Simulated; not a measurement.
Input (CAM-B3LYP/def2-TZVPD):

Input:
```yaml
crystal:
  periodic: [false, false, false]
  atoms:
    - {symbol: C, position_ang: [1.30511154, -0.19030126, 0.16000243]}
    - {symbol: C, position_ang: [0.10291222, -0.01500586, 0.01261670]}
    - {symbol: C, position_ang: [-1.21447998, 0.17708606, -0.14889130]}
    - {symbol: H, position_ang: [2.36004904, -0.34412407, 0.28933434]}
    - {symbol: H, position_ang: [-1.58759968, 1.04652208, -0.68808273]}
    - {symbol: H, position_ang: [-1.93371204, -0.53307168, 0.25638137]}
basis:
  gaussian:
    orbitals: def2-TZVPD
hamiltonian:
  xc: {name: CAM-B3LYP}
total_charge: 1
output: {forces: true}
```

Output:

```
WARN dft: RAYON_NUM_THREADS=1 ignored (pool sized by the plan → 1); use --threads N
Functional definition: CAM-B3LYP
integrals: 0.04 GiB planned
675 factors; their error is unknown
integrals: 0.07 GiB planned
294 factors; integrals over basis functions are off by at most 1.8e-5 eV
mean field: 0.49 GiB planned
mean field evaluation 1: about -3141.7483 eV, gradient 4.9e1 eV
mean field evaluation 2: about -3143.5914 eV, gradient 3.9e1 eV
mean field evaluation 4: about -3147.1249 eV, gradient 3.1e0 eV
mean field evaluation 8: about -3147.1321 eV, gradient 7.1e-2 eV
mean field evaluation 16: about -3147.1321 eV, gradient 2.6e-5 eV
mean field -3147.13210881 eV, -115.6549717958 hartree, gradient 2.6e-5 eV, S^2 0.000000; 0 other end points of the search recorded, 0 dependent functions left out
the calculation of the forces begins
reference -3147.13220796 eV, -115.6549754398 hartree; 10, 10 occupied and 128, 128 virtual orbitals, 675 factors
Total energy: -3147.13220796 eV, -115.6549754398 hartree
Atom 0 at     1.305112    -0.190301     0.160002 Å, force    -0.556347     0.081122    -0.068206 eV/Å
Atom 1 at     0.102912    -0.015006     0.012617 Å, force     0.270485    -0.039440     0.033161 eV/Å
Atom 2 at    -1.214480     0.177086    -0.148891 Å, force     0.202458    -0.029521     0.024821 eV/Å
Atom 3 at     2.360049    -0.344124     0.289334 Å, force     0.035839    -0.005226     0.004394 eV/Å
Atom 4 at    -1.587600     1.046522    -0.688083 Å, force     0.022638    -0.008690     0.006038 eV/Å
Atom 5 at    -1.933712    -0.533072     0.256381 Å, force     0.024926     0.001754    -0.000207 eV/Å
Dipole moment:    -0.096959     0.014138    -0.011887 e Å
```
